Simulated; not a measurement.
Question: These are the eigenvalues of the occupied orbitals of an atom or ion with whole-number occupations (hartree). All-electron calculation, scalar-relativistic Kohn-Sham, LDA (Slater exchange, Perdew-Wang correlation), spin-polarised, spherical densities, point nucleus. Program: a radial shooting solver on a logarithmic mesh with Libxc functionals.

orbital  eigenvalue
1s down   -5120.001
1s up     -5120.001
2s up     -986.6988
2s down   -986.6971
2p up     -795.4319
2p down   -795.4302
3s up     -256.1322
3s down   -256.1056
3p up     -204.0067
3p down   -203.9787
3d up     -164.1793
3d down   -164.1563
4s up     -69.22804
4s down   -69.20833
4p up     -52.27502
4p down   -52.25670
4d up     -37.12066
4d down   -37.10044
4f up     -21.68938
4f down   -21.66135
5s up     -17.25510
5s down   -17.17235
5p up     -11.82368
5p down   -11.72221
5d up      -6.64639
5d down    -6.53227
6s up      -3.83334
6s down    -3.73796
6p up      -2.48747
6p down    -2.41911
5f up      -1.90351
5f down    -1.79440

Which element is it, and in what charge state? The configuration may be excited. Open shells, if any, are filled with parallel spins first.

Answer: Z = 99, einsteinium, charge +4: Es4+ in [Rn] 5f9. The list shows which subshells hold electrons but not how many an open one holds; the 1s level, -5120 hartree, gives Z - s = 101.2 by -(Z - s)^2/2, which with screening and relativity narrows Z to a few neighbours, and the depths of the outer levels then fix element, charge and occupations together.

The run behind this took 0.3 s on one thread (processor not recorded).
